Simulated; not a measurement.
The numbers below are computed, except where a source is named.
Ac3+, configuration [Hg] 6p5 6d1 (not the ground configuration).

Level of theory: Dirac Kohn-Sham, LDA (Slater exchange, Perdew-Wang correlation), spin-unpolarised, spherical densities, point nucleus; open shells fill j = l - 1/2 first (a radial shooting solver on a logarithmic mesh with Libxc functionals).

Energy parts (eV):
total: -701262.93
kinetic: 845597.87
electron-nucleus: -1796448.48
Hartree: 261465.87
exchange-correlation: -11878.19

Orbitals (lengths in bohr, moments of r in powers of bohr; r(90%) holds 90 % of the orbital's charge):
orbital	occ.	eigenvalue (eV)	<r^2>	r(90%)
1s1/2	2	-106835.8	0.0002871	0.0264
2s1/2	2	-19722.73	0.004255	0.0938
2p1/2	2	-18999.67	0.002952	0.0815
2p3/2	4	-15751.60	0.004122	0.0945
3s1/2	2	-4935.102	0.02753	0.228
3p1/2	2	-4606.864	0.02481	0.220
3p3/2	4	-3865.291	0.03100	0.245
3d3/2	4	-3338.690	0.02336	0.219
3d5/2	6	-3185.664	0.02501	0.226
4s1/2	2	-1243.501	0.1289	0.484
4p1/2	2	-1097.370	0.1291	0.488
4p3/2	4	-907.1317	0.1578	0.539
4d3/2	4	-672.3874	0.1589	0.551
4d5/2	6	-637.1311	0.1682	0.566
4f5/2	6	-329.1800	0.1666	0.587
4f7/2	8	-320.2983	0.1714	0.595
5s1/2	2	-286.1330	0.5704	1.01
5p1/2	2	-231.0176	0.6271	1.07
5p3/2	4	-188.0059	0.7694	1.18
5d3/2	4	-107.7713	1.012	1.38
5d5/2	6	-101.5425	1.076	1.42
6s1/2	2	-64.0786	2.783	2.24
6p1/2	2	-48.3662	3.469	2.52
6p3/2	3	-41.0406	4.319	2.81
6d3/2	1	-22.5366	7.827	3.83
6d5/2	0	-21.8223	8.277	3.94

The highest occupied level is 6d3/2 at -22.537 eV. The density falls to 0.001 e/bohr^3 at r = 3.94 bohr. Summed over all electrons, <r^2> = 54.93 bohr^2, which gives a Langevin (diamagnetic) susceptibility term of -43.5 x 10^-6 cm^3/mol.

The calculation behind this took 0.32 s (wall time) on one thread (processor not recorded).
